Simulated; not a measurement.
Computed with an electronic-structure code on PBE0-D4/def2-TZVP structures; ΔE is electronic, products minus reactants. CCSD(T)/CBS adds triple-zeta CCSD(T) − MP2 to the extrapolated MP2 energy (def2 sets, frozen cores). DFT in def2-TZVPP. B3LYP here is the variant with VWN-RPA as its local correlation; programs differ in this. For Br, Ge outer-core shells are correlated without core-valence functions, which leaves a few kJ/mol of doubt a bond. Scalar relativity is left out up to krypton. One conformer a species, not always the lowest. Close contacts that the SMILES don't draw, and that count in the energies: Br···Al 2.72 Å in `[OH][AlH][CH2]Br`.

Reaction (redistribution): `[OH][AlH][CH2][GeH3]` + `Cl[SiH2]CBr` → `[OH][AlH][CH2]Br` + `Cl[SiH2][CH2][GeH3]`

| level | ΔE (kJ/mol) | difference from CCSD(T)/CBS |
| --- | --- | --- |
| B3LYP-D4 | -10.0 | 1.0 |
| ωB97X-V | -10.1 | 0.9 |
| ωB97M-V | -11.7 | -0.7 |
| B2PLYP | -10.4 | 0.6 |
| PBE | -12.3 | -1.3 |
| r2SCAN | -14.8 | -3.8 |
| B3LYP | -10.0 | 1.0 |
| HF/def2-TZVPP | -9.6 | 1.4 |
| SCS-MP2/def2-TZVPP | -9.2 | 1.8 |
| CCSD/def2-TZVPP | -10.2 | 0.8 |
| CCSD(T)/def2-TZVPP | -11.3 | -0.3 |
| HF/def2-QZVPP | -9.5 | 1.5 |
| MP2/def2-QZVPP | -9.6 | 1.4 |
| SCS-MP2/def2-QZVPP | -9.0 | 2.0 |
| MP2/CBS(def2) | -9.5 | 1.5 |
| CCSD/CBS(def2) | -9.9 | 1.1 |
| CCSD(T)/CBS | -11.0 | 0 |

Largest T1 diagnostic among the species: 0.012.

CCSD(T)/CBS has its own doubt, a few kJ/mol and more with outer-core shells, so smaller differences from it don't rank the levels.

Wall times of runs on species here (8 to 11 atoms): PBE0-D4/def2-TZVPP single point (4 runs), 2 to 3.4 s each; B97M-V/def2-TZVPP single point (3 runs), 4.5 to 9.5 s each; MP2/def2-QZVPP single point (4 runs), 14 to 22 s each; PBE0-D4/def2-TZVP vibrational analysis (3 runs), 94 s to 2.1 min each. They ran on 4 threads of various Arm Neoverse and Intel Xeon processors. The hosts were shared with other jobs. The program was a development build.
